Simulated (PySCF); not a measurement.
Isomers of CH5NSi2. Gas-phase values, no solvent. One relaxed conformer stands for each flexible species; it need not be the lowest. Strings in code marks are SMILES.

These are B3LYP-D3(BJ)/def2-TZVP (PySCF) values and carry that method's errors. All candidates: neutral, multiplicity 1. B3LYP has the VWN-RPA correlation part, as in Gaussian. Excitations are Tamm–Dancoff values on a coarser integration grid. The basis has no diffuse functions, so Rydberg states are missing or too high.

```yaml
T1 excitation (TDA): 1.34 eV
S1 excitation (TDA): 3.05 eV
LUMO: -2.33 eV
```

Say which member has these values.
A. `C=N[SiH]=[SiH2]` (C–N–Si–Si torsion 168°)
B. `C1=[SiH][SiH2]N1`
C. `[SiH2]=CN=[SiH2]` (Si–C–N–Si torsion 180°)
D. `C1=N[SiH2][SiH2]1`

C, `[SiH2]=CN=[SiH2]` (Si–C–N–Si torsion 180°). The others give `C=N[SiH]=[SiH2]` (C–N–Si–Si torsion 168°): 1.53 eV, 3.52 eV, -2.43 eV; `C1=[SiH][SiH2]N1`: 1.87 eV, 3.79 eV, -1.82 eV; `C1=N[SiH2][SiH2]1`: 2.87 eV, 3.62 eV, -1.44 eV
